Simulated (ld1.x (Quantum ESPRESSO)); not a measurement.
Building the TM potential for Hf (Z = 72) (PBE, scalar-relativistic).

The input file (ld1.x (Quantum ESPRESSO) 7.5):

```
&input
   title='Hf', zed=72., rel=1, dft='PBE', iswitch=3,
   config='[Xe] 4f14 5d2 5f-2 6s2 6p0',
   nld=4, rlderiv=3.20, eminld=-7.0, emaxld=5.0, deld=0.02
 /
 &inputp
   pseudotype=2, tm=.true., lloc=-1, rcloc=1.50,
   nlcc=.true., rcore=1.15,
   file_pseudopw='Hf.UPF', file_wfcaegen='ae.wfc', file_wfcncgen='nc.wfc', file_beta='beta', file_chi='chi'
 /
4
5S  1  0   2.00   0.00  1.20  1.20  0.0
5P  2  1   6.00   0.00  1.55  1.55  0.0
5D  3  2   2.00   0.00  2.95  2.95  0.0
5F  4  3  -2.00  -0.05  2.45  2.45  0.0
 &test
   configts(1)='5s2 5p6 5d2 6s2 6p0'
 /
```

Command:

```bash
ld1.x < Hf.in > Hf.out
```

Resulting log (shortened: banner, matrices, multipoles, cross overlaps and the repeated all-electron block are left out):

```
Program LD1 v.7.5
     --------------------------- All-electron run ----------------------------

     Hf
     scalar relativistic calculation

     atomic number is 72.00
     dft =PBE   lsd =0 sic =0 latt =0  beta=0.20 tr2=1.0E-14
     Exchange-correlation= PBE
                           (   1   4   3   4   0   0   0)
     mesh =1271 r(mesh) =  99.31870 a.u. xmin = -7.00 dx = 0.01250
     1 Ry =  13.60569312 eV, c = 137.03599908

     n l     nl                  e(Ry)          e(Ha)          e(eV)
     1 0     1S 1( 2.00)     -4798.6110     -2399.3055    -65288.4286
     2 0     2S 1( 2.00)      -820.6457      -410.3228    -11165.4529
     2 1     2P 1( 6.00)      -720.5158      -360.2579     -9803.1172
     3 0     3S 1( 2.00)      -186.9869       -93.4935     -2544.0869
     3 1     3P 1( 6.00)      -157.0786       -78.5393     -2137.1631
     4 0     4S 1( 2.00)       -37.6716       -18.8358      -512.5485
     4 1     4P 1( 6.00)       -27.8617       -13.9309      -379.0778
     3 2     3D 1(10.00)      -121.7032       -60.8516     -1655.8558
     5 0     5S 1( 2.00)        -4.9256        -2.4628       -67.0155
     5 1     5P 1( 6.00)        -2.6146        -1.3073       -35.5735
     4 2     4D 1(10.00)       -15.1900        -7.5950      -206.6705
     4 3     4F 1(14.00)        -1.2373        -0.6187       -16.8347
     5 2     5D 1( 2.00)        -0.1976        -0.0988        -2.6887
     6 0     6S 1( 2.00)        -0.3754        -0.1877        -5.1082
     6 1     6P 1( 0.00)        -0.1026        -0.0513        -1.3962

     final scf error:  9.5E-15 reached in  28 iterations

     Etot =  -30156.442974 Ry,  -15078.221487 Ha, -410299.308785 eV

     Ekin =   33046.727666 Ry,   16523.363833 Ha,  449623.635342 eV
     Encl =  -74400.522534 Ry,  -37200.261267 Ha,-1012270.677782 eV
     Eh   =   11812.508265 Ry,    5906.254132 Ha,  160717.362466 eV
     Exc  =    -615.156371 Ry,    -307.578186 Ha,   -8369.628810 eV

     normalization and overlap integrals

     s(1S/1S) =  1.000000  <r> =   0.0190  <r2> =    0.0005  r(max) =   0.0120
     s(2S/2S) =  1.000000  <r> =   0.0804  <r2> =    0.0076  r(max) =   0.0679
     s(2P/2P) =  1.000000  <r> =   0.0717  <r2> =    0.0063  r(max) =   0.0556
     s(3S/3S) =  1.000000  <r> =   0.2086  <r2> =    0.0498  r(max) =   0.1917
     s(3P/3P) =  1.000000  <r> =   0.2085  <r2> =    0.0504  r(max) =   0.1893
     s(4S/4S) =  1.000000  <r> =   0.4682  <r2> =    0.2475  r(max) =   0.4375
     s(4P/4P) =  1.000000  <r> =   0.4976  <r2> =    0.2818  r(max) =   0.4599
     s(3D/3D) =  1.000000  <r> =   0.1890  <r2> =    0.0419  r(max) =   0.1550
     s(5S/5S) =  1.000000  <r> =   1.1348  <r2> =    1.4495  r(max) =   1.0109
     s(5P/5P) =  1.000000  <r> =   1.3423  <r2> =    2.0507  r(max) =   1.1599
     s(4D/4D) =  1.000000  <r> =   0.5352  <r2> =    0.3323  r(max) =   0.4716
     s(4F/4F) =  1.000000  <r> =   0.6773  <r2> =    0.5953  r(max) =   0.4542
     s(5D/5D) =  1.000000  <r> =   2.5139  <r2> =    7.9530  r(max) =   1.6876
     s(6S/6S) =  1.000000  <r> =   3.4500  <r2> =   13.5887  r(max) =   2.8888
     s(6P/6P) =  1.000000  <r> =   5.1293  <r2> =   30.7367  r(max) =   4.0484

     ------------------------ End of All-electron run ------------------------

     --------------------- Generating NC pseudopotential ---------------------

      Generating local potential from pseudized AE potential:
      Matching radius rcloc =   1.5000

      Local pseudo, rcloc= 1.489 Estimated cut-off energy=    11.28 Ry

      Computing core charge for nlcc:

       r > 1.16 : true rho core
       r < 1.16 : rho core = a sin(br)/r    a=   8.97  b=   2.30

      Integrated core pseudo-charge :   8.18

      Wfc   5S  rcut= 1.189  Using Troullier-Martins method

      Wfc   5P  rcut= 1.566  Using Troullier-Martins method

      Wfc   5D  rcut= 2.925  Using Troullier-Martins method

      Wfc   5F  rcut= 2.456  Using Troullier-Martins method

     ------------------- End of pseudopotential generation -------------------

     Computing logarithmic derivative in   3.21267
     Computing logarithmic derivative in   3.21267
     Computing the partial wave expansion
     R is outside the sphere for l=    0 j= 0.00
     R is outside the sphere for l=    1 j= 0.00
     R is outside the sphere for l=    2 j= 0.00
     R is outside the sphere for l=    3 j= 0.00

     ---------------------- Testing the pseudopotential ----------------------

     Hf
     scalar relativistic calculation

     atomic number is 72.00   valence charge is 12.00
     dft =PBE   lsd =0 sic =0 latt =0  beta=0.20 tr2=1.0E-14
     mesh =1271 r(mesh) =  99.31870 xmin = -7.00 dx = 0.01250

     n l     nl             e AE (Ry)        e PS (Ry)    De AE-PS (Ry)
     1 0     5S   1( 2.00)       -4.92555       -4.92562        0.00007
     2 1     5P   1( 6.00)       -2.61460       -2.61462        0.00002
     3 2     5D   1( 2.00)       -0.19761       -0.19761        0.00000
     2 0     6S   1( 2.00)       -0.37544       -0.37863        0.00319
     3 1     6P   1( 0.00)       -0.10262       -0.10380        0.00118

     eps = 7.8E-15  iter = 18

     Etot =  -30156.442974 Ry,  -15078.221487 Ha, -410299.308785 eV
     Etotps =  -108.690750 Ry,     -54.345375 Ha,   -1478.812993 eV

     Ekin =      29.470190 Ry,      14.735095 Ha,     400.962359 eV
     Encl =    -201.153421 Ry,    -100.576710 Ha,   -2736.831716 eV
     Ehrt =      74.758645 Ry,      37.379323 Ha,    1017.143187 eV
     Ecxc =     -24.662980 Ry,     -12.331490 Ha,    -335.556943 eV
     (Ecc =      -9.332383 Ry,      -4.666192 Ha,    -126.973544 eV)
     Epseu=      12.896816 Ry,       6.448408 Ha,     175.470119 eV

     ---------------------- End of pseudopotential test ----------------------
```

ld1.x takes every shell without a wave as core, so the model core holds the 6s electrons as well and exchange and correlation see them twice. This cancels in the reference configuration, but the file is broken for other ones, and its errors say nothing about a proper core correction.

Generation and configuration tests took about 1.8 s on one core of a shared server CPU.

Transferability test of the new file with ld1.x, input:

```
&input
   title='Hf', zed=72., rel=1, dft='PBE', iswitch=2,
   config='[Xe] 4f14 5d2 5f-2 6s2 6p0'
 /
 &test
   file_pseudo='Hf.UPF', nconf=8,
   configts(1)='5s2 5p6 5d2 6s2 6p0',
   configts(2)='5s2 5p6 5d2 6s1 6p0',
   configts(3)='5s2 5p6 5d2 6s0 6p0',
   configts(4)='5s2 5p6 5d1 6s0 6p0',
   configts(5)='5s2 5p6 5d2.5 6s1.5 6p0',
   configts(6)='5s2 5p6 5d2 6s0 6p2',
   configts(7)='5s2 5p6 5d2 6s1 6p1',
   configts(8)='5s2 5p6 5d2 6s0 6p1'
 /
```

```bash
ld1.x < Hf.test.in > Hf.test.out
```

Pseudopotential blocks of its output, shortened (energy terms left out):

```
     ---------------------- Testing the pseudopotential ----------------------

     n l     nl             e AE (Ry)        e PS (Ry)    De AE-PS (Ry)
     1 0     5S   1( 2.00)       -4.92555       -4.92562        0.00007
     2 1     5P   1( 6.00)       -2.61460       -2.61462        0.00002
     3 2     5D   1( 2.00)       -0.19761       -0.19761        0.00000
     2 0     6S   1( 2.00)       -0.37544       -0.37863        0.00319
     3 1     6P   1( 0.00)       -0.10262       -0.10380        0.00118

     eps = 7.4E-15  iter = 18

     Etot =  -30156.442974 Ry,  -15078.221487 Ha, -410299.308785 eV
     Etotps =  -108.690750 Ry,     -54.345375 Ha,   -1478.812994 eV

     ---------------------- End of pseudopotential test ----------------------

          ---------------------- Testing the pseudopotential ----------------------

     n l     nl             e AE (Ry)        e PS (Ry)    De AE-PS (Ry)
     1 0     5S   1( 2.00)       -5.43473       -5.44939        0.01466  !
     2 1     5P   1( 6.00)       -3.12470       -3.13806        0.01336  !
     3 2     5D   1( 2.00)       -0.67663       -0.69103        0.01439  !
     2 0     6S   1( 1.00)       -0.80664       -0.83023        0.02360  !
     3 1     6P   1( 0.00)       -0.46737       -0.49055        0.02317  !

     eps = 8.2E-15  iter = 11

     Etot =  -30155.856735 Ry,  -15077.928367 Ha, -410291.332597 eV
     Etotps =  -108.091583 Ry,     -54.045792 Ha,   -1470.660909 eV
     dEtot_ae =       0.586239 Ry
     dEtot_ps =       0.599167 Ry,   Delta E=      -0.012928 Ry

     ---------------------- End of pseudopotential test ----------------------

          ---------------------- Testing the pseudopotential ----------------------

     n l     nl             e AE (Ry)        e PS (Ry)    De AE-PS (Ry)
     1 0     5S   1( 2.00)       -6.03295       -6.06257        0.02962  !
     2 1     5P   1( 6.00)       -3.72086       -3.74791        0.02704  !
     3 2     5D   1( 2.00)       -1.22774       -1.25755        0.02981  !
     2 0     6S   1( 0.00)       -1.28626       -1.33420        0.04793  !
     3 1     6P   1( 0.00)       -0.88327       -0.93594        0.05267  !

     eps = 1.2E-15  iter =  9

     Etot =  -30154.814546 Ry,  -15077.407273 Ha, -410277.152887 eV
     Etotps =  -107.012977 Ry,     -53.506489 Ha,   -1455.985729 eV
     dEtot_ae =       1.628428 Ry
     dEtot_ps =       1.677773 Ry,   Delta E=      -0.049345 Ry

     ---------------------- End of pseudopotential test ----------------------

          ---------------------- Testing the pseudopotential ----------------------

     n l     nl             e AE (Ry)        e PS (Ry)    De AE-PS (Ry)
     1 0     5S   1( 2.00)       -6.92846       -6.96554        0.03708  !
     2 1     5P   1( 6.00)       -4.59441       -4.62802        0.03361  !
     3 2     5D   1( 1.00)       -1.99375       -2.02652        0.03278  !
     2 0     6S   1( 0.00)       -1.90796       -1.96799        0.06002  !
     3 1     6P   1( 0.00)       -1.41859       -1.49160        0.07301  !

     eps = 5.7E-15  iter =  7

     Etot =  -30153.212710 Ry,  -15076.606355 Ha, -410255.358809 eV
     Etotps =  -105.379376 Ry,     -52.689688 Ha,   -1433.759454 eV
     dEtot_ae =       3.230264 Ry
     dEtot_ps =       3.311374 Ry,   Delta E=      -0.081110 Ry

     ---------------------- End of pseudopotential test ----------------------

          ---------------------- Testing the pseudopotential ----------------------

     n l     nl             e AE (Ry)        e PS (Ry)    De AE-PS (Ry)
     1 0     5S   1( 2.00)       -4.87017       -4.87140        0.00123
     2 1     5P   1( 6.00)       -2.56361       -2.56459        0.00098
     3 2     5D   1( 2.50)       -0.16888       -0.17037        0.00150
     2 0     6S   1( 1.50)       -0.36016       -0.36521        0.00505  !
     3 1     6P   1( 0.00)       -0.09728       -0.09950        0.00222

     eps = 6.5E-15  iter = 23

     Etot =  -30156.350724 Ry,  -15078.175362 Ha, -410298.053655 eV
     Etotps =  -108.596673 Ry,     -54.298337 Ha,   -1477.533013 eV
     dEtot_ae =       0.092250 Ry
     dEtot_ps =       0.094077 Ry,   Delta E=      -0.001827 Ry

     ---------------------- End of pseudopotential test ----------------------

          ---------------------- Testing the pseudopotential ----------------------

     n l     nl             e AE (Ry)        e PS (Ry)    De AE-PS (Ry)
     1 0     5S   1( 2.00)       -5.13478       -5.13052       -0.00426
     2 1     5P   1( 6.00)       -2.82261       -2.81767       -0.00494
     3 2     5D   1( 2.00)       -0.36405       -0.36143       -0.00262
     2 0     6S   1( 0.00)       -0.49686       -0.50045        0.00359
     3 1     6P   1( 2.00)       -0.19323       -0.18853       -0.00470

     eps = 1.5E-15  iter = 12

     Etot =  -30155.865133 Ry,  -15077.932567 Ha, -410291.446864 eV
     Etotps =  -108.102351 Ry,     -54.051176 Ha,   -1470.807416 eV
     dEtot_ae =       0.577841 Ry
     dEtot_ps =       0.588399 Ry,   Delta E=      -0.010559 Ry

     ---------------------- End of pseudopotential test ----------------------

          ---------------------- Testing the pseudopotential ----------------------

     n l     nl             e AE (Ry)        e PS (Ry)    De AE-PS (Ry)
     1 0     5S   1( 2.00)       -5.03374       -5.03175       -0.00199
     2 1     5P   1( 6.00)       -2.72246       -2.72009       -0.00237
     3 2     5D   1( 2.00)       -0.28503       -0.28375       -0.00128
     2 0     6S   1( 1.00)       -0.44109       -0.44441        0.00332
     3 1     6P   1( 1.00)       -0.15157       -0.14972       -0.00185

     eps = 5.5E-15  iter = 12

     Etot =  -30156.161789 Ry,  -15078.080895 Ha, -410295.483069 eV
     Etotps =  -108.405849 Ry,     -54.202925 Ha,   -1474.936719 eV
     dEtot_ae =       0.281185 Ry
     dEtot_ps =       0.284901 Ry,   Delta E=      -0.003716 Ry

     ---------------------- End of pseudopotential test ----------------------

          ---------------------- Testing the pseudopotential ----------------------

     n l     nl             e AE (Ry)        e PS (Ry)    De AE-PS (Ry)
     1 0     5S   1( 2.00)       -5.54136       -5.55182        0.01046  !
     2 1     5P   1( 6.00)       -3.22982       -3.23882        0.00900  !
     3 2     5D   1( 2.00)       -0.76073       -0.77136        0.01063  !
     2 0     6S   1( 0.00)       -0.86782       -0.88831        0.02049  !
     3 1     6P   1( 1.00)       -0.51939       -0.53602        0.01664  !

     eps = 9.2E-16  iter = 12

     Etot =  -30155.512868 Ry,  -15077.756434 Ha, -410286.654050 eV
     Etotps =  -107.745491 Ry,     -53.872745 Ha,   -1465.952082 eV
     dEtot_ae =       0.930106 Ry
     dEtot_ps =       0.945260 Ry,   Delta E=      -0.015154 Ry

     ---------------------- End of pseudopotential test ----------------------
```
